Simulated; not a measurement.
Molecular dynamics of CH5NSi2

Input:

```yaml
crystal:
  periodic: [false, false, false]
  atoms:
    - { symbol: "N", position_ang: [1.68951, 1.048938, -1.717141] }
    - { symbol: C, position_ang: [0.827452, 1.024704, -0.865336] }
    - { symbol: Si, position_ang: [-0.08783, 1.245844, 0.743287] }
    - { symbol: Si, position_ang: [-0.659288, -1.076798, 1.017238] }
    - { symbol: H, position_ang: [1.884856, 0.70656, -2.65229] }
    - { symbol: H, position_ang: [-1.342675, 1.873637, 0.104143] }
    - { symbol: H, position_ang: [-1.560049, -1.676554, -0.049825] }
    - { symbol: H, position_ang: [0.611037, -1.905834, 1.069159] }
    - { symbol: H, position_ang: [-1.363014, -1.240507, 2.350766] }
basis:
  gaussian: { orbitals: "6-31G" }
hamiltonian:
  xc: pbe
  dispersion: d4
md:
  timestep: 1.0
  n_steps: 150
  ensemble: nvt_langevin
  temperature: 300.0
  initial_velocities: maxwell_boltzmann
  seed: 846835
  friction: 0.02
```

Command:

```bash
$ dft run input.yaml --threads 1 --pin off --max-ram 2048MiB --backend cpu --events-out ev --progress --plain --runs-dir out
```

It starts from a relaxed structure.

Output, in part (step lines, the closing report, with atoms numbered from 0):

```
md step     0: t =     0.00 fs  T =   266.7 K  F+E_penalty+E_count = -18347.40803305 eV  E_kin = 0.310224 eV  (26 SCF iters)
[... lines left out ...]
Total energy: -18347.16800925 eV, -674.2459881826 hartree
Atom 0 at     1.851739     0.809127    -1.945404 Å, force    -0.342295     0.011165     0.537563 eV/Å
Atom 1 at     1.061563     0.981068    -1.014439 Å, force     0.095736     0.054229    -0.566759 eV/Å
Atom 2 at     0.155637     1.216433     0.527796 Å, force     0.027679    -0.797940     0.702770 eV/Å
Atom 3 at    -0.548724    -1.101284     1.073567 Å, force     0.430389    -0.136973    -1.008885 eV/Å
Atom 4 at     2.868357     0.943001    -1.939318 Å, force     0.151546     0.047674    -0.161101 eV/Å
Atom 5 at    -0.915115     2.286947     0.376577 Å, force    -0.014699    -0.159052    -0.215623 eV/Å
Atom 6 at    -1.961090    -1.438275     0.570842 Å, force     0.213362     0.101900     0.147055 eV/Å
Atom 7 at     0.427070    -2.096359     0.272464 Å, force    -0.620712     0.780498     0.679528 eV/Å
Atom 8 at    -0.488471    -1.413981     2.560608 Å, force     0.058994     0.098499    -0.114548 eV/Å
Dipole moment:     0.320065     0.092134    -0.063762 e Å
```

The steps, from the saved trajectory:

```tsv
time (fs)	T (K)	potential energy less start (eV)
0	267	0.000
5	140	0.154
10	140	0.126
15	222	0.125
20	167	0.201
25	251	0.143
30	175	0.318
35	229	0.286
40	249	0.243
45	174	0.296
50	289	0.160
55	159	0.208
60	126	0.297
65	323	0.149
70	160	0.366
75	328	0.212
80	272	0.287
85	265	0.311
90	380	0.198
95	245	0.274
100	299	0.192
105	334	0.185
110	213	0.310
115	249	0.238
120	232	0.239
125	269	0.237
130	157	0.317
135	242	0.265
140	132	0.319
145	122	0.262
150	223	0.240
```

The run went to its last step. The mean temperature of the second half is 21 % below the set value. A run of 0.15 ps of so small a system gives no equilibrium averages. Limits of this set-up: no polarisation functions.

The same pairs are bonded in the first frame and the last. Pairs count as bonded within 1.25 times the sum of covalent radii (0.12 Å more for H–H).

Last frame:

```xyz
9
Properties=species:S:1:pos:R:3
N 1.852 0.809 -1.945
C 1.062 0.981 -1.014
Si 0.156 1.216 0.528
Si -0.549 -1.101 1.074
H 2.868 0.943 -1.939
H -0.915 2.287 0.377
H -1.961 -1.438 0.571
H 0.427 -2.096 0.273
H -0.488 -1.414 2.561
```

The run took 4.9 min on 1 thread of Arm Neoverse V2, on a shared host, peak memory 0.1 GiB.
